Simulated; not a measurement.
`COC(F)(F)[SiH3]` + `C[O][Ga]([OH])[O]C` → `C[O][Ga]([O]C)[O]C` + `OC(F)(F)[SiH3]`  (substitution at a C–O bond)

Program: an electronic-structure code. Geometries: PBE0-D4/def2-TZVP. ΔE: electronic, gas phase. CCSD(T)/CBS is the MP2 limit (def2-TZVPP, def2-QZVPP) plus CCSD(T) − MP2 in def2-TZVPP, frozen cores. DFT in def2-TZVPP. B3LYP here is the variant with VWN-RPA as its local correlation; programs differ in this. For Ga outer-core shells are correlated without core-valence functions, which leaves a few kJ/mol of doubt a bond. Scalar relativity is left out up to krypton. One conformer a species, not always the lowest.

```json
{"level": "r2SCAN-D4", "ΔE (kJ/mol)": "17.8", "difference from CCSD(T)/CBS": "-1.0"}
{"level": "PBE0-D4", "ΔE (kJ/mol)": "15.2", "difference from CCSD(T)/CBS": "-3.6"}
{"level": "B3LYP-D4", "ΔE (kJ/mol)": "15.5", "difference from CCSD(T)/CBS": "-3.3"}
{"level": "ωB97X-V", "ΔE (kJ/mol)": "17.4", "difference from CCSD(T)/CBS": "-1.4"}
{"level": "ωB97M-V", "ΔE (kJ/mol)": "17.7", "difference from CCSD(T)/CBS": "-1.1"}
{"level": "B2PLYP", "ΔE (kJ/mol)": "17.1", "difference from CCSD(T)/CBS": "-1.7"}
{"level": "PBE", "ΔE (kJ/mol)": "15.3", "difference from CCSD(T)/CBS": "-3.5"}
{"level": "r2SCAN", "ΔE (kJ/mol)": "17.8", "difference from CCSD(T)/CBS": "-1.0"}
{"level": "B3LYP", "ΔE (kJ/mol)": "15.6", "difference from CCSD(T)/CBS": "-3.2"}
{"level": "HF/def2-TZVPP", "ΔE (kJ/mol)": "14.9", "difference from CCSD(T)/CBS": "-3.9"}
{"level": "MP2/def2-TZVPP", "ΔE (kJ/mol)": "18.7", "difference from CCSD(T)/CBS": "-0.1"}
{"level": "CCSD(T)/def2-TZVPP", "ΔE (kJ/mol)": "17.7", "difference from CCSD(T)/CBS": "-1.1"}
{"level": "HF/def2-QZVPP", "ΔE (kJ/mol)": "15.1", "difference from CCSD(T)/CBS": "-3.7"}
{"level": "MP2/def2-QZVPP", "ΔE (kJ/mol)": "19.4", "difference from CCSD(T)/CBS": "0.6"}
{"level": "HF/CBS(def2)", "ΔE (kJ/mol)": "15.1", "difference from CCSD(T)/CBS": "-3.7"}
{"level": "MP2/CBS(def2)", "ΔE (kJ/mol)": "19.8", "difference from CCSD(T)/CBS": "1.0"}
{"level": "CCSD(T)/CBS", "ΔE (kJ/mol)": "18.8", "difference from CCSD(T)/CBS": "0"}
```

Largest T1 diagnostic among the species: 0.014.

CCSD(T)/CBS has its own doubt, a few kJ/mol and more with outer-core shells, so smaller differences from it don't rank the levels.

Wall times of runs on species here (9 to 16 atoms): PBE0-D4/def2-TZVPP single point (4 runs), 2.5 to 7.5 s each on 2 to 4 threads, plus one NVIDIA H100 GPU for 2 of the runs; wB97X-V/def2-TZVPP single point (4 runs), 6 to 11 s each on 2 to 4 threads, plus one NVIDIA H100 GPU for 2 of the runs; MP2/def2-QZVPP single point (4 runs), 7.5 to 22 s each on 2 to 4 threads, plus one NVIDIA H100 GPU for 2 of the runs; PBE0-D4/def2-TZVP vibrational analysis (2 runs), 2.2 to 2.6 min each on 2 to 4 threads, plus one NVIDIA H100 GPU for one of the runs. They ran on various AMD EPYC, Arm Neoverse and Intel Xeon processors. The hosts and some GPUs were shared, so the times are rough. The program was a development build.
